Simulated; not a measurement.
At III, configuration [Xe] 4f14 5d10 6s1 6p3 7p1 (not the ground configuration). All-electron calculation, non-relativistic Kohn-Sham, r2SCAN, spin-unpolarised, spherical densities, point nucleus; meta-GGA in the generalised Kohn-Sham scheme; relativity is left out, which matters for an element this heavy. Program: a radial shooting solver on a logarithmic mesh with Libxc functionals.

Unscreened Slater integrals over Kohn-Sham orbitals (hartree).

integral       value
F0(7p,7p)    0.16837
F2(7p,7p)   0.095510
F0(7p,6p)    0.20627
F2(7p,6p)   0.059241
G0(7p,6p)   0.010661
G2(7p,6p)   0.015287
F0(7p,6s)    0.20923
G1(7p,6s)   0.017639
F0(7p,5d)    0.21934
F2(7p,5d)   0.028526
G1(7p,5d)  0.0063449
G3(7p,5d)  0.0064623
F0(6p,6p)    0.38570
F2(6p,6p)    0.21315
F0(6p,6s)    0.40773
G1(6p,6s)    0.27895
F0(6p,5d)    0.47163
F2(6p,5d)    0.14936
G1(6p,5d)   0.045026
G3(6p,5d)   0.042610
F0(6s,6s)    0.43566
F0(6s,5d)    0.52305
G2(6s,5d)   0.068103
F0(5d,5d)    0.82092
F2(5d,5d)    0.43518
F4(5d,5d)    0.29409

Derived for the open shells (J is the average intra-shell exchange parameter used in DFT+U). 6p: J = F2/5 = 0.04263 hartree. 7p: J = F2/5 = 0.01910 hartree.

Time and hardware: the calculation behind this took 0.12 s on one thread of Arm Neoverse V2. The host was shared with other jobs.
